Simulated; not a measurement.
`CC(=N)C[SeH]` + `BBCl` → `ClBB[SeH]` + `CC(C)=N`  (formal exchange of groups at the Se–C bond)

Isolated molecules relaxed with PBE0-D4/def2-TZVP; ΔE leaves out vibrations. CCSD(T)/CBS adds triple-zeta CCSD(T) − MP2 to the extrapolated MP2 energy (def2 sets, frozen cores). DFT in def2-TZVPP. For Se outer-core shells are correlated without core-valence functions, which leaves a few kJ/mol of doubt a bond. Scalar relativity is left out up to krypton. One conformer a species, not always the lowest.

CCSD(T)/CBS gives -34.3 kcal/mol.

Task: Another level gave -35.1 kcal/mol. Which?
A. PBE-QIDH/def2-TZVPP
B. LDA (SPW92)/def2-TZVPP
C. SCS-MP2/def2-TZVPP
D. CAM-B3LYP/def2-TZVPP

Result: A. PBE-QIDH -35.1, CAM-B3LYP -34.0, SCS-MP2/def2-TZVPP -32.9, LDA (SPW92) -37.0 kcal/mol.

Largest T1 diagnostic among the species: 0.014.

Leaving LDA and LC-ωPBE aside and taking each functional with its dispersion term where it has one, the values, not all of them listed here, spread over 2.5 kcal/mol, from r2SCAN-D4 to ωB97X-V. LDA lies −1.0 kcal/mol from PBE without D4. In def2-TZVPP, CCSD(T) changes the Hartree–Fock value by −2.0 kcal/mol (the triples alone add −0.4 kcal/mol) and MP2 changes it by −2.0 kcal/mol. The D4 term adds +0.9 kcal/mol with B3LYP and +0.5 kcal/mol with PBE0; it sums over pairs of atoms, weighted by their polarisabilities, and B3LYP, whose exchange is more repulsive, gets the larger term.

B3LYP here is the variant with VWN-RPA as its local correlation; programs differ in this.

CCSD(T)/CBS has its own doubt, a few kJ/mol and more with outer-core shells, so smaller differences from it don't rank the levels.

Wall-clock times of runs on species here (6 to 12 atoms): LC-wPBE/def2-TZVPP single point (4 runs), 1.4 to 7 s each; r2SCAN-D4/def2-TZVPP single point (4 runs), 2.4 to 10 s each; PBE0-D4/def2-TZVP relaxation (4 runs), 14 to 42 s each; PBE0-D4/def2-TZVP vibrational analysis (4 runs), 34 s to 4.8 min each. They ran on 2 to 4 threads of various Arm Neoverse and Intel Xeon processors (where recorded). Some hosts were shared, and the program was a development build.
